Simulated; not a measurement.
Values are calculated unless marked as measured or tabulated.
Task: These are the eigenvalues of the occupied orbitals of an atom or ion with whole-number occupations (hartree). Level of theory: Dirac Kohn-Sham, PBE, spin-unpolarised, spherical densities, finite nucleus; Fermi nuclear charge, rms radius of each element as measured or else 0.836 A^(1/3) + 0.57 fm (a radial shooting solver on a logarithmic mesh with Libxc functionals).

orbital  eigenvalue
1s1/2     -3592.067
2s1/2     -713.1587
2p1/2     -689.0982
2p3/2     -593.5419
3s1/2     -229.8495
3p1/2     -219.0942
3p3/2     -197.0624
3d3/2     -179.7431
3d5/2     -175.0872
4s1/2     -102.8203
4p1/2     -98.07321
4p3/2     -91.15836
4d3/2     -83.65465
4d5/2     -82.21306

Which element is it, and in what charge state? The configuration may be excited. Open shells, if any, fill j = l - 1/2 first.

Result: Z = 85, astatine, charge +44: At44+ in [Kr] 4d5. The list shows which subshells hold electrons but not how many an open one holds; the 1s level, -3592.1 hartree, gives Z - s = 84.8 by -(Z - s)^2/2, which with screening and relativity narrows Z to a few neighbours, and the depths of the outer levels then fix element, charge and occupations together.

Time and hardware: the calculation behind this took 0.09 s on one thread (processor not recorded).
